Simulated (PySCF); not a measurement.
PySCF 2.14 output of an unrestricted LC-wPBE calculation on a single atom or ion in aug-cc-pwCVTZ-PP with ECP60MDF, with scalar relativity through the core potential:

```
SCF conv_tol = 1e-09
number electrons alpha = 14  beta = 11
    O. A. Vydrov and G. E. Scuseria.,  J. Chem. Phys. 125, 234109 (2006)
cycle= 1 E= -261.708680932258  delta_E= -0.0145  |g|= 0.0317  |ddm|= 0.406
cycle= 2 E= -261.714661035722  delta_E= -0.00598  |g|= 0.0265  |ddm|= 0.346
cycle= 3 E= -261.722170620087  delta_E= -0.00751  |g|= 0.0315  |ddm|= 0.399
cycle= 4 E= -261.714302894063  delta_E= 0.00787  |g|= 0.0246  |ddm|= 0.434
cycle= 5 E= -261.706108735279  delta_E= 0.00819  |g|= 0.00809  |ddm|= 0.815
cycle= 6 E= -261.706157470112  delta_E= -4.87e-05  |g|= 0.00471  |ddm|= 0.0704
cycle= 7 E= -261.706203083589  delta_E= -4.56e-05  |g|= 0.00101  |ddm|= 0.073
cycle= 8 E= -261.70620260532  delta_E= 4.78e-07  |g|= 0.000206  |ddm|= 0.0172
cycle= 9 E= -261.706202680246  delta_E= -7.49e-08  |g|= 3.22e-05  |ddm|= 0.00476
cycle= 10 E= -261.706202684738  delta_E= -4.49e-09  |g|= 1.41e-05  |ddm|= 0.00138
cycle= 11 E= -261.706202684285  delta_E= 4.53e-10  |g|= 7.24e-06  |ddm|= 0.000528
converged SCF energy = -261.706202684285  <S^2> = 3.7525951  2S+1 = 4.0012973
```

The run itself started from symmetry-adapted Hartree-Fock orbitals and held the occupation by maximum overlap, on a logarithmic radial grid, so the iterations belong to that start.

Task: Which element, charge and spin multiplicity is this?

Result: At (astatine, neutral), multiplicity 4; the state was [Xe] 4f14 5d10 6s1 6p5 6d1, one real determinant (an excited configuration).

⟨L²⟩ = 7.94 against 12 for a pure F term, so this real determinant mixes terms. Energies and moments cover only the electrons outside the core potential. Spin-orbit coupling, absent here, splits the open shell strongly. The outer electron is Rydberg-like, and this basis confines it to a smaller radius and binds it less than a complete one would.
